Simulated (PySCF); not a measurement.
Isomers of C4H9ClSi, one conformer each; single-point electronic energies without zero-point terms and without any empirical dispersion term.

Computed with PySCF at CAM-B3LYP/def2-SVPD, non-relativistic, each on one gas-phase PBE0-D3(BJ)/def2-SVP geometry that isn't relaxed in the solvent. The solvent is an IEF-PCM continuum (van der Waals radii × 1.2). The model holds no explicit solvent molecules, cavitation or dispersion.

```
                    isomer  relative energy, gas (kJ/mol)  dipole (D)
           `Cl[SiH]1CCCC1`                            0.0        2.27
          `Cl[SiH2]C1CCC1`                          114.0        2.25
`[SiH3][C@H]1C[C@H](Cl)C1`                          254.5        1.78
```

Question: How do the relative energies look in benzene (ε = 2.271)?

Answer: 
```json
{"isomer": "`Cl[SiH]1CCCC1`", "relative energy, solvent (kJ/mol)": "0.0", "E(solvent) − E(gas) (kJ/mol)": "-4.2", "dipole in solvent (D)": "2.59"}
{"isomer": "`Cl[SiH2]C1CCC1`", "relative energy, solvent (kJ/mol)": "114.4", "E(solvent) − E(gas) (kJ/mol)": "-3.8", "dipole in solvent (D)": "2.53"}
{"isomer": "`[SiH3][C@H]1C[C@H](Cl)C1`", "relative energy, solvent (kJ/mol)": "253.1", "E(solvent) − E(gas) (kJ/mol)": "-5.6", "dipole in solvent (D)": "2.03"}
```

The order is unchanged. Conformers: `[Cl:1][SiH:2]1[CH2:3][CH2:4][CH2:5][CH2:6]1` with Cl1–Si2–C3–C4 125°, Si2–C3–C4–C5 -33°, C3–C4–C5–C6 50°, C4–C5–C6–Si2 -39°; `[Cl:1][SiH2:2][CH:3]1[CH2:4][CH2:5][CH2:6]1` with Cl1–Si2–C3–C4 -168°, Si2–C3–C4–C5 140°, C3–C4–C5–C6 -18°, C4–C5–C6–C3 18°, Si2–C3–C6–C5 -140°; `[SiH3:1][C@H:2]1[CH2:3][C@H:4]([Cl:5])[CH2:6]1` with Si1–C2–C3–C4 99°, C2–C3–C4–Cl5 141°, C3–C4–C6–C2 -19°, Si1–C2–C6–C4 -99°. `[SiH3][C@H]1C[C@H](Cl)C1` gains most from the continuum, while `Cl[SiH]1CCCC1` has the largest gas-phase dipole. The gains span 1.8 kJ/mol, the gas-phase energies 254.5 kJ/mol.

Timing: 6 timed runs behind this (TDDFT CAM-B3LYP/def2-SVPD; inputs of 15 atoms) took 26 to 99 s of wall time each (median 88 s), on one thread of AMD EPYC 9R14 (where recorded). Some hosts were shared, so the times are rough.
